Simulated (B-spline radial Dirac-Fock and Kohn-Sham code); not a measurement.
## X-ray scattering factor of Fm⁸⁰⁺

System: fermium as Fm⁸⁰⁺ in the configuration 1s2 2s2 2p6 3s2 3p6 3d2.

Input of the calculation (task.json; shells as n, l, electrons):

```json
{"items": [{
  "Z": 100,
  "q": 80,
  "cfg": [[1, 0, 2], [2, 0, 2], [2, 1, 6], [3, 0, 2], [3, 1, 6], [3, 2, 2]],
  "A": 257,
  "rrms": 5.8852,
  "do": ["scatter"],
  "s": [0.0, 0.05, 0.1, 0.15, 0.2, 0.25, 0.3, 0.35, 0.4, 0.45, 0.5, 0.6, 0.7, 0.8, 0.9, 1.0, 1.1, 1.2, 1.4, 1.6, 1.8, 2.0, 2.5, 3.0, 3.5, 4.0, 5.0, 6.0],
  "pz": [0, 0.1, 0.15, 0.21, 0.31, 0.46, 0.68, 0.99, 1.4, 2.1, 3.1, 4.6, 6.7, 9.8, 14.0, 21.0, 31.0, 45.0, 66.0, 97.0, 140.0],
  "hv_scatter": [2000, 10000, 17479.3, 30000, 50000, 200000, 500000, 1000000]
}]}
```

Run with: `python xray_run.py task.json out`

Calculated with a radial atomic solver, using configuration-average Dirac-Fock orbitals. f₀ is the Fourier transform of the spherical electron density, S the Waller-Hartree incoherent function, and s = sin θ/λ. The electron scattering factor follows from the Mott-Bethe formula f_e = 0.023934 Å⁻¹·(Z − f₀)/s².

```tsv
s (Å⁻¹)	f₀	S	f_e (Å)
0	20.000	0.000	–
0.05	19.996	0.004	765.923
0.1	19.985	0.015	191.507
0.15	19.967	0.035	85.134
0.2	19.941	0.062	47.903
0.25	19.908	0.096	30.671
0.3	19.868	0.138	21.310
0.35	19.820	0.187	15.666
0.4	19.766	0.244	12.002
0.45	19.704	0.308	9.490
0.5	19.635	0.378	7.694
0.6	19.478	0.540	5.353
0.7	19.295	0.726	3.942
0.8	19.087	0.937	3.026
0.9	18.855	1.168	2.398
1	18.601	1.420	1.948
1.1	18.327	1.689	1.616
1.2	18.034	1.973	1.362
1.4	17.397	2.577	1.009
1.6	16.708	3.216	0.779
1.8	15.979	3.874	0.621
2	15.226	4.537	0.507
2.5	13.327	6.150	0.332
3	11.544	7.623	0.235
3.5	9.995	8.918	0.176
4	8.727	10.034	0.137
5	6.980	11.799	0.089
6	5.956	13.099	0.063
```

f₀ starts at the number of electrons, 20, and has fallen to half at s ≈ 3.50 Å⁻¹. The sum of ⟨r²⟩ over the electrons is 0.2006 bohr². For an ion f_e diverges as s goes to zero, because of the net charge.
